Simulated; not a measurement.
`C/N=C(\C)[SiH3]` and `C/N=C\[SiH3]` differ in one atom or group (the configuration at the double bond changes too).

PBE0-D4/def2-TZVP geometries, multiplicity 1.

| property | `C/N=C(\C)[SiH3]` |
| --- | --- |
| HOMO energy (B3LYP/def2-TZVPP) / eV | -6.61 |
| LUMO energy (ωB97M-V/def2-TZVPP) / eV | 1.58 |
| HOMO–LUMO gap (PBE/def2-TZVPP) / eV | 3.77 |
| HOMO energy (PBE0/def2-TZVPP) / eV | -6.84 |
| LUMO energy (PBE0/def2-TZVPP) / eV | -0.60 |
| size of the dipole moment (B3LYP/def2-TZVPP) / D | 2.11 |

(1) What does the change do to each property? (An estimate is asked.)

## Answers

(1) Computed: 
```csv
property,`C/N=C\[SiH3]`,shift
HOMO energy (B3LYP/def2-TZVPP) / eV,-6.76,-0.15
LUMO energy (ωB97M-V/def2-TZVPP) / eV,1.09,-0.49
HOMO–LUMO gap (PBE/def2-TZVPP) / eV,3.54,-0.23
HOMO energy (PBE0/def2-TZVPP) / eV,-6.98,-0.14
LUMO energy (PBE0/def2-TZVPP) / eV,-1.03,-0.43
size of the dipole moment (B3LYP/def2-TZVPP) / D,1.05,-1.06
```

With PBE0 the HOMO falls by 0.14 eV and the LUMO falls by 0.43 eV, so the gap narrows by about 0.29 eV. PBE moves the HOMO by -0.17 eV and ωB97M-V by -0.12 eV. Dipoles are sizes alone; their direction can turn.

B3LYP here is the variant with VWN-RPA as its local correlation; programs differ in this.

Positive LUMOs are unbound, so they and the gaps depend on the basis.

Wall-clock times of runs on species here (11 to 14 atoms): PBE0-D4/def2-TZVPP single point (2 runs), 3.5 to 3.8 s each on 2 to 4 threads; B97M-V/def2-TZVPP single point, 15 s on 2 threads; PBE0-D4/def2-TZVP relaxation (2 runs), 24 to 54 s each on 2 to 4 threads; PBE0-D4/def2-TZVP vibrational analysis, 3.1 min on 2 threads. The processor was Arm Neoverse V1. The hosts were shared, and the program was a development build.
